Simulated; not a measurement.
All-electron atom: the francium ion Fr2+ in [Hg] 6p4 5f1 (not the ground configuration).

Calculated with a radial shooting solver on a logarithmic mesh with Libxc functionals: scalar-relativistic Kohn-Sham, PBE, spin-polarised, spherical densities, point nucleus; open shells are filled with parallel spins first (spin-orbit coupling, left out, can overturn this in heavy ions).

Energy parts (hartree):
total: -24256.9634
kinetic: 27952.1689
electron-nucleus: -60902.8320
Hartree: 9121.0852
exchange-correlation: -427.3855

Orbitals (lengths in bohr, moments of r in powers of bohr):
orbital  occ.  eigenvalue (hartree)      <r^2>
1s up       1             -3727.784  0.0003051
1s down     1             -3727.782  0.0003051
2s up       1             -682.4680   0.004594
2s down     1             -682.4672   0.004594
2p up       3             -576.7077   0.004005
2p down     3             -576.7062   0.004005
3s up       1             -168.8239    0.02945
3s down     1             -168.8219    0.02945
3p up       3             -139.0318    0.03102
3p down     3             -139.0296    0.03102
3d up       5             -111.0247    0.02575
3d down     5             -111.0228    0.02575
4s up       1             -41.32881     0.1382
4s down     1             -41.32618     0.1382
4p up       3             -31.58226     0.1597
4p down     3             -31.57961     0.1597
4d up       5             -21.04630     0.1764
4d down     5             -21.04340     0.1764
4f up       7              -9.60951     0.1863
4f down     7              -9.60609     0.1862
5s up       1              -8.78276     0.6283
5s down     1              -8.77415     0.6280
5p up       3              -5.90721     0.8074
5p down     3              -5.89711     0.8056
5d up       5              -2.75133      1.222
5d down     5              -2.73303      1.208
5f up       1              -0.30700      9.071
6s up       1              -1.67551      3.361
6s down     1              -1.60947      3.325
6p up       3              -1.04839      5.098
6p down     1              -0.97398      5.162

The highest occupied level is 5f up at -8.354 eV. Spin moment in Bohr magnetons: 3.

Cost: the calculation behind this took 0.34 s of wall time on one thread (processor not recorded).
